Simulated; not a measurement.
Reaction (formal exchange of groups at the In–C bond): `[OH][In]([F])[CH2]F` + `OCC(O)O` → `[OH][In]([OH])[F]` + `OCC(O)CF`

Program: an electronic-structure code. Geometries: PBE0-D4/def2-TZVP. ΔE: electronic, gas phase. CCSD(T)/CBS adds triple-zeta CCSD(T) − MP2 to the extrapolated MP2 energy (def2 sets, frozen cores). Functionals use def2-TZVPP. B3LYP here is the variant with VWN-RPA as its local correlation; programs differ in this. Elements past krypton have def2 core potentials. For In outer-core shells are correlated without core-valence functions, which leaves a few kJ/mol of doubt a bond. One conformer a species, not always the lowest.

**Question.** Is it downhill or uphill in electronic energy at CCSD(T)/CBS, and by how much? (Best estimate.)

**Answer.** The calculation gave: Downhill: ΔE = -66.3 kJ/mol.

**Question.** What do these levels give: B2PLYP, r2SCAN, B3LYP, SCS-MP2/def2-TZVPP, CCSD/def2-TZVPP, MP2/CBS(def2)? (Estimate.)

**Answer.** The program gave: B2PLYP -59.8, r2SCAN -54.2, B3LYP -51.6, SCS-MP2/def2-TZVPP -67.1, CCSD/def2-TZVPP -61.7, MP2/CBS(def2) -71.9 kJ/mol.

Largest T1 diagnostic among the species: 0.017.

From PBE to PBE0 (25 % exact exchange), in def2-TZVPP and without D4, ΔE moves by −4.2 kJ/mol.

Wall times of runs on species here: CCSD(T)/def2-TZVPP single point (4 runs), 13 s to 2.6 min each. They ran on 2 to 4 threads of various AMD EPYC, Arm Neoverse and Intel Xeon processors (where recorded), plus one NVIDIA H100 GPU for one of the runs. Some shared hosts and GPUs; development build.
